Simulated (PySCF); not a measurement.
Someone meant to run CASSCF(2,4)/STO-3G run with PySCF on H$_{4}$ClFGeN$_{2}$, singlet, at a GFN2-xTB geometry.

Input for PySCF:
```python
from pyscf import gto, scf, mcscf
import numpy

mol = gto.M(
    atom='''
N    -1.612727   -0.947604   -0.382047
Ge   -0.033708   -0.227824    0.069582
N     1.322658   -1.419832   -0.069256
F    -0.156607    0.058476    1.796076
Cl    0.270896    1.669087   -0.798514
H    -1.594720   -1.858378   -0.812496
H    -2.311836   -0.364423   -0.814460
H     1.840205   -1.551649    0.789885
H     1.979728   -1.263893   -0.820388
''',
    basis='sto-3g',
    charge=0,
    spin=0,
    verbose=4,
)

mf = scf.RHF(mol)
mf.kernel()
mc = mcscf.CASSCF(mf, 4, 2)
mc.fix_spin_(ss=0.0)
mc.max_cycle_macro = 1
mc.kernel()
occ = numpy.linalg.eigvalsh(mc.fcisolver.make_rdm1(mc.ci, mc.ncas, mc.nelecas))[::-1]
ss = mc.fcisolver.spin_square(mc.ci, mc.ncas, mc.nelecas)[0]
print('natural occupations', occ.round(4), ' <S^2>', round(ss, 4))
```

It wrote (shortened):

```
******** <class 'pyscf.mcscf.mc1step.CASSCF'> ********
CAS (1e+1e, 4o), ncore = 37, nvir = 5
max_cycle_macro = 1
max_cycle_micro = 4
conv_tol = 1e-07
conv_tol_grad = None
orbital rotation max_stepsize = 0.02
orbital rotation threshold for CI restart = 0.01
augmented hessian ah_max_cycle = 30
augmented hessian ah_conv_tol = 1e-12
augmented hessian ah_linear dependence = 1e-14
augmented hessian ah_level shift = 1e-08
augmented hessian ah_start_tol = 2.5
augmented hessian ah_start_cycle = 3
augmented hessian ah_grad_trust_region = 3
kf_trust_region = 3
kf_interval = 4
ci_response_space = 4
ci_grad_trust_region = 3
with_dep4 0
natorb = False
canonicalization = True
sorting_mo_energy = False
ao2mo_level = 2
internal_rotation = False
******** <class 'pyscf.fci.addons.SpinPenaltyFCISolver'> ********
max. cycles = 50
conv_tol = 1e-08
davidson only = True
linear dependence = 1e-12
level shift = 0.001
max iter space = 12
nroots = 1
pspace_size = 400
spin = None
CASCI E = -2714.29009556767  S^2 = 0.0000000
Set conv_tol_grad to 0.000316228
macro iter   1 ( 21 JK    4 micro), CASSCF E = -2714.29152832232  dE = -1.43275464e-03  S^2 = 0.0000000
               |grad[o]|=0.00416  |grad[c]|=0.0508  |ddm|=0.0198  |maxRot[o]|=0.178
1-step CASSCF not converged,   1 macro ( 21 JK   4 micro) steps
CASSCF canonicalization
Density matrix diagonal elements [1.99527573e+00 3.33772468e-03 1.04565848e-03 3.40884195e-04]
CASSCF energy = -2714.29152832232
CASCI E = -2714.29152832232  E(CI) = -1.37896345518993  S^2 = 0.0000000
natural occupations [1.9955e+00 4.3000e-03 1.0000e-04 0.0000e+00]  <S^2> 0.0
```

Problem. Find the mistake and give the fix.

Solution. max_cycle_macro is too small. The run doesn't converge: `1-step CASSCF not converged,   1 macro ( 21 JK   4 micro) steps`. Mend: leave the default.
```diff
 mc.fix_spin_(ss=0.0)
-mc.max_cycle_macro = 1
 mc.kernel()
```
The mended run converges to -2714.30100 Eh.
